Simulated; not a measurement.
C₃H₉Ge, charge +1, singlet, geometry from GFN2-xTB (a state made from the parent by changing its charge). Base run: PBE0/def2-SV(P).

The program was given this input:
Input:
```yaml
crystal:
  periodic: [false, false, false]
  atoms:
    - {symbol: C, position_ang: [2.24179960, 0.95467985, -0.30867039]}
    - {symbol: C, position_ang: [1.59912706, -0.22662882, 0.25093381]}
    - {symbol: C, position_ang: [0.60594374, -0.20521044, 1.20547533]}
    - {symbol: Ge, position_ang: [-1.02886502, -0.15190208, -0.23707568]}
    - {symbol: H, position_ang: [3.30600160, 0.91695911, -0.05305008]}
    - {symbol: H, position_ang: [1.82214256, 1.88668458, 0.06494793]}
    - {symbol: H, position_ang: [2.22196757, 0.92946703, -1.40174215]}
    - {symbol: H, position_ang: [1.93871457, -1.18624272, -0.12979799]}
    - {symbol: H, position_ang: [0.38988272, -1.11917883, 1.75162660]}
    - {symbol: H, position_ang: [0.44296562, 0.71536734, 1.76117375]}
    - {symbol: H, position_ang: [-0.86239139, -1.33011980, -1.14172615]}
    - {symbol: H, position_ang: [-0.87414516, 1.17737129, -0.90595940]}
    - {symbol: H, position_ang: [-2.14267976, -0.26648479, 0.75451655]}
basis:
  gaussian:
    orbitals: def2-SV_P_.json
hamiltonian:
  xc: pbe0
total_charge: 1
```
The basis file holds def2-SV(P) in the JSON format of the Basis Set Exchange.

Variants of this job, named by their change:

```csv
change,ΔE vs base (kcal/mol),<S^2>
base,0.000,0.000
charge = 0; multiplicity = 2,-133.4,0.757
reference = unrestricted,0.000,0.000
charge = 2; multiplicity = 4; reference = restricted open-shell,503.8,3.750
charge = 2; multiplicity = 2,385.3,0.757
charge = 1; multiplicity = 5,281.7,6.010
charge = 3; multiplicity = 1,928.9,0.000
charge = 2; multiplicity = 4,501.7,3.759
charge = 2; multiplicity = 2; reference = restricted open-shell,386.2,0.750
charge = 1; multiplicity = 3,101.8,2.007
```

All states are at the same geometry, so the differences are vertical. Another spin state of an ion may lie lower. Anions depend strongly on diffuse functions, and one that lies above the neutral species isn't bound at this level. A row whose <S^2> is well above S(S+1) is a mixture of spin states.
